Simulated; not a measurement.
SiEt2H2 (C4H12Si), relaxed as a singlet with RKS r2SCAN-D4/def2-SVP, starting from the GFN2-xTB geometry. Force threshold 0.02 eV/Å.

Another isomer (singlet) lies 1.12 eV lower at PBE0-D4/def2-TZVP; other spin states weren't run for this one.

Start:

| atom | x (Å) | y (Å) | z (Å) |
| --- | --- | --- | --- |
| C1 | 1.160 | -0.467 | 1.094 |
| C2 | 2.523 | -1.072 | 0.784 |
| C3 | -1.544 | 0.612 | 0.020 |
| C4 | -2.398 | 0.988 | -1.184 |
| Si5 | 0.180 | -0.023 | -0.476 |
| H6 | 0.592 | -1.172 | 1.704 |
| H7 | 1.302 | 0.424 | 1.709 |
| H8 | 3.068 | -1.304 | 1.698 |
| H9 | 2.410 | -1.990 | 0.212 |
| H10 | 3.123 | -0.382 | 0.195 |
| H11 | -1.449 | 1.482 | 0.672 |
| H12 | -2.068 | -0.150 | 0.600 |
| H13 | -3.379 | 1.345 | -0.872 |
| H14 | -1.919 | 1.774 | -1.762 |
| H15 | -2.540 | 0.130 | -1.836 |
| H16 | 0.043 | -1.213 | -1.329 |
| H17 | 0.897 | 1.017 | -1.229 |

Q: Estimate the energy that the relaxation releases and the steps that it takes.

A: 0.09 eV, in 5 steps; 8.5 s on 4 threads of Arm Neoverse V2 on a shared host. No frequencies were taken in this run, so the end may be a saddle point.

Q: Does the start keep its bonding?

A: By distances, no bond broke or formed. The bond that changes most is Si5–H16, from 1.47 to 1.50 Å (atoms count from 1).

Q: Predict the relaxed structure.

A: 
```xyz
17

C     1.167   -0.486    1.090
C     2.552   -1.068    0.794
C    -1.549    0.621    0.009
C    -2.419    1.004   -1.192
Si    0.163   -0.036   -0.445
H     0.571   -1.200    1.689
H     1.257    0.421    1.716
H     3.102   -1.309    1.718
H     2.482   -1.995    0.202
H     3.173   -0.362    0.218
H    -1.415    1.490    0.679
H    -2.057   -0.149    0.620
H    -3.408    1.379   -0.878
H    -1.947    1.795   -1.798
H    -2.591    0.143   -1.858
H     0.017   -1.246   -1.321
H     0.902    0.998   -1.242
```
Bond lengths: 2 × C–C 1.53 Å; 2 × C–Si 1.89 Å; 10 × C–H 1.10 to 1.11 Å; 2 × H–Si 1.50 Å.
